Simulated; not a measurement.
Reactions of AlFH₄OSi, SMILES `[F][AlH][O][SiH3]`.

Gas-phase electronic energies from the program, PBE0-D4/def2-TZVP geometries. CBS: MP2 limit from def2 TZ/QZ plus the TZ coupled-cluster correction, frozen cores. Small cases extrapolate CCSD(T) itself. Double bonds are as drawn, so ΔE can hold a change between cis and trans. DFT in def2-TZVPP. Open shells (•) are unrestricted, without spin–orbit coupling. Spin–orbit coupling would lower the free atoms: a little for Al, F, O, Si. Bonds to Br are less sure, by a few kJ/mol each and by 10 to 20 or more in all where they break to atoms, as the def2 sets lack core-valence functions. Scalar relativity is left out up to krypton. One conformer a species, not always the lowest.

| reaction | CCSD(T)/CBS(def2) (eV) |
| --- | --- |
| `[F][AlH][O][SiH3]` → `O[SiH2][AlH][F]` | ? |
| `[F][AlH][O][SiH3]` + `[SiH3]BS[SiH3]` → `[F][AlH][S][SiH3]` + `[SiH3]BO[SiH3]` | 0.10 |
| `[F][AlH][O][SiH3]` + `CNCC=C=N` → `C[NH][AlH][O][SiH3]` + `N=C=CCF` | 1.34 |
| `[F][AlH][O][SiH3]` → `[OH][Al]([F])[SiH3]` | 1.01 |
| `[F][AlH][O][SiH3]` + `B/C(C)=C/F` → `[BH2][AlH][O][SiH3]` + `C/C(F)=C\F` | 3.65 |
| `[F][AlH][O][SiH3]` + HBr → `[SiH3][O][AlH][Br]` + H–F | 0.21 |
| `[F][AlH][O][SiH3]` → Al• + F• + 4 H• + O• + Si• | 29.44 |
| `[F][AlH][O][SiH3]` + `CB(O[SiH3])O[SiH3]` → `[SiH3][O][AlH][O][SiH3]` + `CB(F)O[SiH3]` | 0.02 |
| `[F][AlH][O][SiH3]` + `[SiH3]S` → `[F][AlH][S][SiH3]` + `O[SiH3]` | ? |
| `[F][AlH][O][SiH3]` + `B[SiH2]C` → `C[SiH2][AlH][F]` + `BO[SiH3]` | ? |

Fill in the missing values. (Estimate.)

Computed: `[F][AlH][O][SiH3]` → `O[SiH2][AlH][F]`: +1.83 eV; `[F][AlH][O][SiH3]` + `[SiH3]S` → `[F][AlH][S][SiH3]` + `O[SiH3]`: +0.45 eV; `[F][AlH][O][SiH3]` + `B[SiH2]C` → `C[SiH2][AlH][F]` + `BO[SiH3]`: +0.05 eV.

Largest T1 diagnostic: 0.018, for Al•.

Extrapolated directly: `[F][AlH][O][SiH3]` → Al• + F• + 4 H• + O• + Si•.

Wall-clock times of runs on species here (2 to 15 atoms): PBE0-D4/def2-TZVPP single point (23 runs), 0.15 to 4.5 s each on 2 to 4 threads, plus one NVIDIA H100 GPU for one of the runs; PBE0-D4/def2-TZVP vibrational analysis (20 runs), 1.2 s to 3.1 min each on 2 to 4 threads. They ran on various AMD EPYC, Arm Neoverse and Intel Xeon processors (where recorded). Some hosts and some GPUs were shared, so the times are rough. The program was a development build.
